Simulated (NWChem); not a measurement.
System: GaH4SF; SMILES of its parts S.[F][GaH2]

Here is an NWChem input.

```
start job
memory heap 200 mb stack 900 mb global 1100 mb
geometry units angstroms noautoz
  Ga     0.397575     0.765522     0.053397
  H      1.267307     0.983955     1.333253
  H      0.774351     0.902812    -1.459449
  F     -1.359274     0.941696     0.357829
  S     -0.084006    -1.837601     0.208133
  H     -1.294001    -1.319398     0.535149
  H     -0.420199    -1.962964    -1.094712
end
basis spherical
  * library def2-svp
end
dft
  xc b3lyp
  iterations 150
  mulliken
end
task dft energy
```

Output (shortened):

```
             Northwest Computational Chemistry Package (NWChem) 7.3.0
             --------------------------------------------------------

 C1  symmetry detected

                             Geometry "geometry" -> ""
                             -------------------------

 Output coordinates in angstroms (scale by  1.889725989 to convert to a.u.)

  No.       Tag          Charge          X              Y              Z
 ---- ---------------- ---------- -------------- -------------- --------------
    1 Ga                  31.0000     0.37802352     0.76378880     0.00903191
    2 H                    1.0000     1.00044668     1.00096302     1.42272067
    3 H                    1.0000     1.00227740     0.95125170    -1.41387935
    4 F                    9.0000    -1.41196703     0.84226732     0.00594923
    5 S                   16.0000     0.01999183    -1.86343909     0.04902895
    6 H                    1.0000    -1.25478506    -1.41553058     0.16685755
    7 H                    1.0000    -0.07883406    -1.97951756    -1.29369439

 Effective nuclear repulsion energy (a.u.)     264.1632727338

                                 NWChem DFT Module
                                 -----------------

 Summary of "ao basis" -> "ao basis" (spherical)
 ------------------------------------------------------------------------------
       Tag                 Description            Shells   Functions and Types
 ---------------- ------------------------------  ------  ---------------------
 Ga                         def2-svp                12       32   5s4p3d
 H                          def2-svp                 3        5   2s1p
 F                          def2-svp                 6       14   3s2p1d
 S                          def2-svp                 8       18   4s3p1d

            General Information
            -------------------
          SCF calculation type: DFT
          Wavefunction type:  closed shell.
          No. of atoms     :     7
          No. of electrons :    60
           Alpha electrons :    30
            Beta electrons :    30
          Charge           :     0
          Spin multiplicity:     1
          Use of symmetry is: off; symmetry adaption is: off
          Maximum number of iterations: 150
          AO basis - number of functions:    84
                     number of shells:    38
          Convergence on energy requested:  1.00D-06
          Convergence on density requested:  1.00D-05
          Convergence on gradient requested:  5.00D-04

              XC Information
              --------------
                         B3LYP Method XC Potential
                     Hartree-Fock (Exact) Exchange  0.200
                        Slater Exchange Functional  0.800 local
                    Becke 1988 Exchange Functional  0.720 non-local
              Lee-Yang-Parr Correlation Functional  0.810
                  VWN I RPA Correlation Functional  0.190 local

             Grid Information
             ----------------
          Grid used for XC integration:  medium
          Radial quadrature: Mura-Knowles
          Angular quadrature: Lebedev.
          Tag              B.-S. Rad. Rad. Pts. Rad. Cut. Ang. Pts.
          ---              ---------- --------- --------- ---------
          Ga                  1.30      112          10.0       590
          H                   0.35       45          11.0       434
          F                   0.50       49          10.0       434
          S                   1.00       88          10.0       590
          Grid pruning is: on
          Number of quadrature shells:   429
          Spatial weights used:  Erf1

      Superposition of Atomic Density Guess
      -------------------------------------

 Sum of atomic energies:       -2421.61280690

      Non-variational initial energy
      ------------------------------

 Total energy =   -2421.980997
 1-e energy   =   -3901.926604
 2-e energy   =    1215.782334
 HOMO         =      -0.339036
 LUMO         =       0.047573

     ---------------------------------------------
      Total Density - Mulliken Population Analysis
     ---------------------------------------------

    Atom       Charge   Shell Charges
 -----------   ------   -------------------------------------------------------
    1 Ga  31    30.16   2.00  2.00  2.00  0.92  0.21  6.00  5.98  0.61  0.37  8.10  1.83  0.14
    2 H    1     1.18   0.69  0.48  0.01
    3 H    1     1.18   0.69  0.49  0.01
    4 F    9     9.75   1.99  1.16  0.80  3.58  2.21  0.00
    5 S   16    16.15   2.00  1.99  1.18  0.62  5.94  1.73  2.65  0.03
    6 H    1     0.79   0.57  0.19  0.03
    7 H    1     0.79   0.57  0.19  0.03

   convergence    iter        energy       DeltaE   RMS-Dens  Diis-err
 ---------------- ----- ----------------- --------- --------- ---------
 d= 0,ls=0.0,diis     1  -2424.8593649302 -2.69D+03  2.09D-02  7.01D-01
 d= 0,ls=0.0,diis     2  -2424.7263281503  1.33D-01  1.27D-02  2.47D+00
 d= 0,ls=0.0,diis     3  -2424.9437575771 -2.17D-01  1.36D-03  2.57D-02
 d= 0,ls=0.0,diis     4  -2424.9456366786 -1.88D-03  3.73D-04  5.89D-03
 d= 0,ls=0.0,diis     5  -2424.9460019508 -3.65D-04  1.26D-04  3.49D-04
  Resetting Diis
 d= 0,ls=0.0,diis     6  -2424.9460255620 -2.36D-05  2.21D-05  3.68D-06
 d= 0,ls=0.0,diis     7  -2424.9460261307 -5.69D-07  1.34D-05  3.27D-07
 d= 0,ls=0.0,diis     8  -2424.9460261236  7.09D-09  6.88D-06  4.22D-07

         Total DFT energy =    -2424.946026123621
      One electron energy =    -3902.739490896079
           Coulomb energy =     1326.401636812810
    Exchange-Corr. energy =     -112.771444774197
 Nuclear repulsion energy =      264.163272733844

 Numeric. integr. density =       60.000031890367

                       DFT Final Molecular Orbital Analysis
                       ------------------------------------

 Vector   28  Occ=2.000000D+00  E=-3.524551D-01
              MO Center= -5.2D-01,  8.1D-01,  3.6D-02, r^2= 2.7D+00
   Bfn.  Coefficient  Atom+Function         Bfn.  Coefficient  Atom+Function
  ----- ------------  ---------------      ----- ------------  ---------------
    46      0.389981  4 F  px                47     -0.339258  4 F  py
    49     -0.270210  4 F  px                50      0.239551  4 F  py
    12      0.194956  1 Ga px                33      0.171037  2 H  s
    38      0.157935  3 H  s                  4      0.146699  1 Ga s
     5      0.118224  1 Ga s                  9     -0.115290  1 Ga px

 Vector   29  Occ=2.000000D+00  E=-3.090578D-01
              MO Center= -1.3D-01, -9.0D-01,  6.6D-02, r^2= 3.7D+00
   Bfn.  Coefficient  Atom+Function         Bfn.  Coefficient  Atom+Function
  ----- ------------  ---------------      ----- ------------  ---------------
    68      0.526419  5 S  py                65      0.377482  5 S  py
    47     -0.300386  4 F  py                50      0.214458  4 F  py
    62      0.212471  5 S  py                 4     -0.148400  1 Ga s
    33     -0.134678  2 H  s                 38     -0.101458  3 H  s
    67      0.089659  5 S  px                76     -0.088702  6 H  s

 Vector   30  Occ=2.000000D+00  E=-2.924972D-01
              MO Center=  4.5D-01,  8.8D-01, -2.2D-02, r^2= 3.1D+00
   Bfn.  Coefficient  Atom+Function         Bfn.  Coefficient  Atom+Function
  ----- ------------  ---------------      ----- ------------  ---------------
    48      0.306594  4 F  pz                38     -0.304398  3 H  s
    33      0.295227  2 H  s                 39     -0.271132  3 H  s
    34      0.260148  2 H  s                 14      0.245537  1 Ga pz
    51     -0.224463  4 F  pz                11     -0.149259  1 Ga pz
    21      0.114897  1 Ga d  1              68      0.049431  5 S  py

 Vector   31  Occ=0.000000D+00  E=-1.527368D-02
              MO Center=  1.4D-01, -8.4D-01, -3.9D-01, r^2= 5.3D+00
   Bfn.  Coefficient  Atom+Function         Bfn.  Coefficient  Atom+Function
  ----- ------------  ---------------      ----- ------------  ---------------
    81      0.835052  7 H  s                 69      0.644918  5 S  pz
    16     -0.558047  1 Ga py                60     -0.424199  5 S  s
    76     -0.420574  6 H  s                 67     -0.366794  5 S  px
    80      0.248997  7 H  s                 13     -0.234664  1 Ga py
    66      0.204224  5 S  pz                75     -0.190091  6 H  s

 Vector   32  Occ=0.000000D+00  E= 1.863671D-03
              MO Center=  2.2D-01, -3.3D-02, -2.3D-01, r^2= 5.8D+00
   Bfn.  Coefficient  Atom+Function         Bfn.  Coefficient  Atom+Function
  ----- ------------  ---------------      ----- ------------  ---------------
    81      0.776843  7 H  s                 16      0.619149  1 Ga py
    69      0.565250  5 S  pz                13      0.330408  1 Ga py
    68      0.304631  5 S  py                60     -0.293566  5 S  s
    15     -0.273532  1 Ga px                80      0.241925  7 H  s
     4     -0.235134  1 Ga s                 66      0.164643  5 S  pz

 Vector   33  Occ=0.000000D+00  E= 1.323030D-02
              MO Center= -6.4D-01, -1.4D+00, -9.4D-02, r^2= 3.6D+00
   Bfn.  Coefficient  Atom+Function         Bfn.  Coefficient  Atom+Function
  ----- ------------  ---------------      ----- ------------  ---------------
    76      1.112774  6 H  s                 60     -0.951363  5 S  s
    67      0.737347  5 S  px                81      0.449962  7 H  s
     5      0.378447  1 Ga s                  4     -0.347678  1 Ga s
    75      0.348708  6 H  s                 59     -0.285398  5 S  s
    68     -0.270108  5 S  py                64      0.216627  5 S  px

     ---------------------------------------------
      Total Density - Mulliken Population Analysis
     ---------------------------------------------

[...]
```

Level: B3LYP/def2-SVP. Structure relaxed at the PBE0/def2-SVP level.
